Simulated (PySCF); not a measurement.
This PySCF input asks for the NMR shieldings of SMILES [GeH3][O][SiH2][Se][SiH3], GeH8OSeSi2; the geometry comes from PBE0-D3(BJ)/def2-SVP.

```python
import basis_set_exchange as bse
import numpy as np
from pyscf import gto, dft
from pyscf.prop import nmr

atoms = """
Si   -2.218262    0.358069    0.344589
Se   -0.979486   -1.008028    1.693970
Si    0.421589   -1.674860    0.012323
O     1.019460   -0.372699   -0.805803
Ge    1.861759    1.135225   -0.336099
H    -1.492911    1.630228    0.049336
H    -2.539820   -0.329756   -0.940476
H    -3.469771    0.671436    1.091663
H     1.483654   -2.468240    0.699921
H    -0.312929   -2.511912   -0.974037
H     1.489808    2.159444   -1.415049
H     1.368683    1.557287    1.057404
H     3.369998    0.835056   -0.330861
"""
names = dict.fromkeys(["Si", "Se", "O", "Ge", "H"], "pcSseg-2")
basis = {el: gto.basis.parse(bse.get_basis(n, elements=[el], fmt="nwchem")) for el, n in names.items()}
mol = gto.M(atom=atoms, basis=basis, charge=0, verbose=0)
mf = dft.RKS(mol, xc="PBE0")
mf.grids.level = 2
mf.grids.alignment = dft.numint.BLKSIZE   # the property module wants whole blocks of grid points
mf.conv_tol = 1e-9
mf.kernel()

calc = nmr.RKS(mf)   # GIAO
C = mf.mo_coeff
Co = C[:, mf.mo_occ > 0]
resp = mf.gen_response(singlet=True, hermi=2)
def vind(x):   # induced exchange potential for any number of trial vectors
    d = np.einsum("pi,xij,qj->xpq", C, 2 * x.reshape(-1, C.shape[1], Co.shape[1]), Co, optimize=True)
    return np.einsum("xpq,pi,qj->xij", resp(d - d.transpose(0, 2, 1)), C, Co, optimize=True).ravel()
mo1, _ = nmr.rhf.solve_mo1(calc, with_cphf=vind)
sigma = calc.kernel(mo1)
for i, s in enumerate(sigma):   # ppm
    w = np.linalg.eigvalsh((s + s.T) / 2)
    print("%2d %-2s iso %8.1f  s11 %8.1f  s22 %8.1f  s33 %8.1f" % (i, mol.atom_pure_symbol(i), w.mean(), *w))
```

Question: Give the expected output.

Answer: 
```
 0 Si iso    397.9  s11    357.8  s22    388.4  s33    447.6
 1 Se iso   2261.5  s11   1988.2  s22   2330.3  s33   2466.0
 2 Si iso    350.3  s11    292.1  s22    347.6  s33    411.1
 3 O  iso    300.2  s11    234.0  s22    305.3  s33    361.4
 4 Ge iso   1430.7  s11   1300.5  s22   1368.0  s33   1623.7
 5 H  iso     26.7  s11     22.0  s22     26.2  s33     31.8
 6 H  iso     26.5  s11     23.2  s22     23.8  s33     32.4
 7 H  iso     26.5  s11     22.6  s22     23.9  s33     33.0
 8 H  iso     25.4  s11     21.0  s22     23.9  s33     31.4
 9 H  iso     25.4  s11     20.8  s22     24.1  s33     31.4
10 H  iso     26.2  s11     19.8  s22     21.9  s33     36.8
11 H  iso     25.7  s11     18.4  s22     24.8  s33     34.0
12 H  iso     26.2  s11     19.6  s22     21.7  s33     37.2
```

These numbers come from an equivalent density-fitted implementation of the same equations, which agrees with the script to about 0.01 ppm for H and up to a few tenths of a ppm for heavy atoms, so last digits may differ.

Question: Turn these shieldings into chemical shifts. Shifts are taken against calculated references (same method and geometry level): TMS for ²⁹Si (σ = 341.29 ppm) and ¹H (σ = 31.25 ppm); Me2Se for ⁷⁷Se (σ = 1766.49 ppm); ¹⁷O (σ = 328.15 ppm) against H2O; ⁷³Ge (σ = 1337.26 ppm) against GeMe4.

Answer: Averaging equivalent atoms: Si 2: -9.0; Si 0: -56.6; Se 1: -495; O 3: 27.9; Ge 4: -93; H 8/9: 5.82; H 10/11/12: 5.21; H 5/6/7: 4.69 ppm. Experimental scales use liquid or dissolved standards, which lie at an offset from isolated H2O (liquid H2O: subtract about 36 ppm).

Relativistic effects, spin–orbit coupling among them, are left out; they matter for Ge, Se and for the light atoms bonded to it.

Size and cost of the density-fitted run: 360 basis functions, 84 s wall time on 1 thread of an Arm Neoverse V1, shared host; peak memory 1.8 GiB.
